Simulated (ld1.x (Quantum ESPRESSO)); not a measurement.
# Scattering properties, TM semilocal potential for Es (Z = 99)

| Item | Value |
| --- | --- |
| Element | Es |
| Generator | ld1.x (Quantum ESPRESSO) 7.5 |
| Type | norm-conserving Troullier–Martins (semilocal form) |
| Functional | PBEsol |
| Relativity | scalar-relativistic |
| Frozen core | [Rn] |
| Valence charge | 13 |
| Reference configuration | 5f10 6d1 7s2 7p0 |
| Partial waves | 7s (bound): rc 2.70 bohr; 7p (bound, empty): rc 4.20 bohr; 6d (bound): rc 3.15 bohr; 5f (bound): rc 1.45 bohr |
| Local potential | the f channel |
| Core correction | a·sin(br)/r model core inside 0.70 bohr |

The phase is arctan(r·u′/u) with u = r·R(r), unwrapped; energies in Ry, scanned from -3 to 5 Ry. A pole is an energy at which the radial function vanishes at the test radius. The pseudo phase is shifted by a multiple of π to meet the all-electron one at the reference energy, and phase errors are pseudo minus all-electron; the curves can meet again beyond the range given. Levels narrower than the energy grid can be missing from the lists of poles. n/a: not evaluated, since a narrow level or a reset projector energy made the automatic matching unsafe.

Q: For each channel, where are the poles, and over which energies does the pseudopotential scatter like the atom?

A:

```csv
channel,radius (bohr),reference energy (Ry),"poles, all-electron","poles, pseudo",unbroken range about the reference energy with phases within 0.05 rad,phase error 1 Ry above the reference energy (rad)
s,4.53,-0.35,"-0.03, 2.66","-0.03, 2.23, 4.59",below 0.7,-0.027
p,4.53,-0.08,"0.74, 3.78","0.69, 2.86",n/a,n/a
d,4.53,-0.13,"0.03, 2.03","0.03, 2.00",below 3.1,-0.029
f,4.53,-0.66,"1.50, 4.04","1.51, 4.09",below 2.5,+0.001
```

Phases in the f channel:

| E (Ry) | all-electron | pseudo |
| --- | --- | --- |
| -3.00 | 1.449 | 1.449 |
| -2.76 | 1.444 | 1.444 |
| -2.52 | 1.439 | 1.439 |
| -2.28 | 1.433 | 1.433 |
| -2.04 | 1.426 | 1.426 |
| -1.80 | 1.418 | 1.418 |
| -1.56 | 1.409 | 1.409 |
| -1.32 | 1.397 | 1.397 |
| -1.08 | 1.383 | 1.383 |
| -0.84 | 1.363 | 1.363 |
| -0.60 | 1.354 | 1.354 |
| -0.36 | 1.313 | 1.313 |
| -0.12 | 1.261 | 1.261 |
| 0.12 | 1.169 | 1.169 |
| 0.36 | 0.958 | 0.959 |
| 0.60 | 0.201 | 0.205 |
| 0.84 | -1.010 | -1.007 |
| 1.08 | -1.370 | -1.368 |
| 1.32 | -1.507 | -1.505 |
| 1.56 | -1.589 | -1.587 |
| 1.80 | -1.658 | -1.655 |
| 2.04 | -1.741 | -1.736 |
| 2.28 | -1.893 | -1.879 |
| 2.52 | -2.446 | -2.363 |
| 2.76 | -4.048 | -3.970 |
| 3.00 | -4.450 | -4.431 |
| 3.24 | -4.571 | -4.562 |
| 3.48 | -4.632 | -4.626 |
| 3.72 | -4.672 | -4.667 |
| 3.96 | -4.703 | -4.698 |
| 4.20 | -4.730 | -4.725 |
| 4.44 | -4.756 | -4.750 |
| 4.68 | -4.786 | -4.778 |
| 4.92 | -4.824 | -4.812 |

Run time: the run behind this took 2.4 s of wall time on one thread (processor not recorded).
